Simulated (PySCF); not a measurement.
Below is a simulated gas-phase C 1s photoelectron spectrum of B(NH2Me)Me3 (`CN->B(C)(C)C`).

Every computed line was given a Gaussian of 0.4 eV full width at half maximum and an area set by the number of equivalent atoms; the highest printed point is 100. Level of theory: delta-SCF UKS SCAN, pcX-2 on the ionised atom, pcseg-1 elsewhere, spin-free X2C in PySCF.

(binding energy (eV), intensity): (288.3, 0), (288.4, 1), (288.5, 6), (288.6, 21), (288.7, 50), (288.8, 84), (288.9, 100), (289.0, 84), (289.1, 50), (289.2, 21), (289.3, 6), (289.4, 1), (289.5, 0), (289.6, 0), (289.7, 0), (289.8, 0), (289.9, 0), (290.0, 0), (290.1, 0), (290.2, 0), (290.3, 0), (290.4, 0), (290.5, 0), (290.6, 0), (290.7, 0), (290.8, 0), (290.9, 0), (291.0, 0), (291.1, 0), (291.2, 0), (291.3, 0), (291.4, 0), (291.5, 0), (291.6, 0), (291.7, 0), (291.8, 0), (291.9, 1), (292.0, 2), (292.1, 8), (292.2, 18), (292.3, 29), (292.4, 33), (292.5, 27), (292.6, 15), (292.7, 6), (292.8, 2), (292.9, 0)

How many maxima does the curve show, and how many computed lines lie under it?

The curve has 2 maxima (at 288.9 and 292.4 eV). Under it lie 2 lines from 2 inequivalent carbon sites.

Decompose the envelope and assign each component. Bonds: B1–N2, B1–C9, B1–C13, B1–C17, N2–C3. Hydrogens: H4, H5 on N2; H6, H7, H8 on C3; H10, H11, H12 on C9; H14, H15, H16 on C13; H18, H19, H20 on C17.

```json
{"position (eV)": "288.90", "relative area": "3", "line": "C 1s", "atoms": "C9/C13/C17", "environment": "carbon bonded to B and 3 H"}
{"position (eV)": "292.39", "relative area": "1", "line": "C 1s", "atoms": "C3", "environment": "carbon bonded to N and 3 H"}
```

The listed C 1s values span 3.49 eV, from C9/C13/C17 (bonded to 3 H and B) to C3 (bonded to N and 3 H).

No satellites, vibrations or lifetime broadening are included. Topologically equivalent atoms share the value of their first member; where this conformer doesn't relate them by symmetry, their own values could differ. Geometry: PBE0-D3(BJ)/def2-SVP; no solvent, vibrations or thermal averaging.

Run time: the PySCF run behind this (20 atoms in its input) took 64 s on one thread of Intel Xeon Platinum 8259CL, with a peak memory of 0.76 GiB. The host was shared with other jobs.
